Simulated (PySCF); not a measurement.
A PySCF script (with the pyscf-properties extension) for the NMR shieldings of `C=C[C@@H](CC)OBBr`, C5H10BBrO, on a GFN2-xTB geometry:

```python
import basis_set_exchange as bse
import numpy as np
from pyscf import gto, dft
from pyscf.prop import nmr

atoms = """
C    -1.899186   -2.022189   -0.207084
C    -1.138457   -1.243697    0.537346
C    -0.143311   -0.262819   -0.015030
C    -0.545730    1.177167    0.334545
C     0.355706    2.205609   -0.337468
O     1.120501   -0.537746    0.571470
B     2.225349   -0.856823   -0.064895
Br    3.731976   -1.138331    1.024045
H    -1.851136   -2.002448   -1.283725
H    -2.606464   -2.706915    0.227742
H    -1.184653   -1.275361    1.616845
H    -0.068539   -0.372922   -1.106979
H    -1.580477    1.322128    0.019449
H    -0.495823    1.292951    1.418834
H     0.047927    3.211150   -0.062137
H     1.390164    2.070342   -0.028320
H     0.304933    2.113072   -1.420807
H     2.328459   -0.966852   -1.235488
"""
names = dict.fromkeys(["C", "O", "B", "Br", "H"], "pcSseg-1")
basis = {el: gto.basis.parse(bse.get_basis(n, elements=[el], fmt="nwchem")) for el, n in names.items()}
mol = gto.M(atom=atoms, basis=basis, charge=0, verbose=0)
mf = dft.RKS(mol, xc="PBE0")
mf.grids.level = 2
mf.grids.alignment = dft.numint.BLKSIZE   # the property module wants whole blocks of grid points
mf.conv_tol = 1e-9
mf.kernel()

calc = nmr.RKS(mf)   # GIAO
C = mf.mo_coeff
Co = C[:, mf.mo_occ > 0]
resp = mf.gen_response(singlet=True, hermi=2)
def vind(x):   # induced exchange potential for any number of trial vectors
    d = np.einsum("pi,xij,qj->xpq", C, 2 * x.reshape(-1, C.shape[1], Co.shape[1]), Co, optimize=True)
    return np.einsum("xpq,pi,qj->xij", resp(d - d.transpose(0, 2, 1)), C, Co, optimize=True).ravel()
mo1, _ = nmr.rhf.solve_mo1(calc, with_cphf=vind)
sigma = calc.kernel(mo1)
for i, s in enumerate(sigma):   # ppm
    print("%2d %-2s %9.2f" % (i, mol.atom_pure_symbol(i), np.trace(s) / 3))
```

Q: What does it print?

A: 
```
 0 C      64.97
 1 C      36.88
 2 C      95.22
 3 C     151.88
 4 C     174.24
 5 O      95.52
 6 B      60.65
 7 Br   2338.88
 8 H      26.24
 9 H      26.32
10 H      25.25
11 H      27.44
12 H      30.25
13 H      29.84
14 H      30.49
15 H      30.54
16 H      30.93
17 H      26.05
```

These numbers come from an equivalent density-fitted implementation of the same equations, which agrees with the script to about 0.01 ppm for H and up to a few tenths of a ppm for heavy atoms, so last digits may differ.

Relativistic effects, spin–orbit coupling among them, are left out; they matter for Br and for the light atoms bonded to it.

Size and cost of the density-fitted run: 210 basis functions, 55 s wall time on 1 thread of an Arm Neoverse V1, shared host; peak memory 0.95 GiB.
